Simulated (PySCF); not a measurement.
Two-component Hartree-Fock for Ac⁸⁰⁺ (actinium, charge +80)

Start: [He] 2s2 2p5; 2p1/2 filled at m_j = +1/2; 2p3/2 filled at m_j = -3/2, -1/2, +1/2, +3/2. Calculated with PySCF 2.14 in an even-tempered Gaussian basis (16 s from 74 bohr⁻², ratio 2.4; 13 p from 97 bohr⁻², ratio 2.4; 5 d from 330 bohr⁻², ratio 2.6; 4 f from 490 bohr⁻², ratio 2.6): generalised Hartree-Fock with the X2C-1e Hamiltonian and a Gaussian nucleus; one run each with spin-orbit coupling (SO) screened by Boettger's factors, then bare. This is a chosen level, not necessarily the ground level.

| spinor shell | electrons | ε, screened SO (eV) | ε, bare SO (eV) | weight of nominal j (bare SO) | rms radius, bare SO (bohr) |
| --- | --- | --- | --- | --- | --- |
| 1s1/2 | 2 | -116080.1 | -116079.9 | 1.000 | 0.0160 |
| 2s1/2 | 2 | -27927.7 | -27927.7 | 1.000 | 0.0637 |
| 2p1/2 | 1 | -27380.2 | -27455.9 | 1.000 | 0.0531 |
| 2p3/2 | 4 | -23958.2 | -23939.7 | 1.000 | 0.0619 |

```tsv
quantity	screened SO	bare SO
E (hartree)	-15818.28479	-15818.31622
M_J	1/2	1/2
⟨J²⟩	0.750	0.750
⟨L²⟩	2.041	2.043
⟨S²⟩	0.791	0.793
```

Each row is a mean over spinors that exchange with the open shell spreads, by up to 26.202 eV (2p3/2).

Breit and QED terms are absent; they matter most for the inner s and p1/2 levels.

Densities and radii are taken from the X2C orbitals without a picture-change correction, which distorts them close to the nucleus.
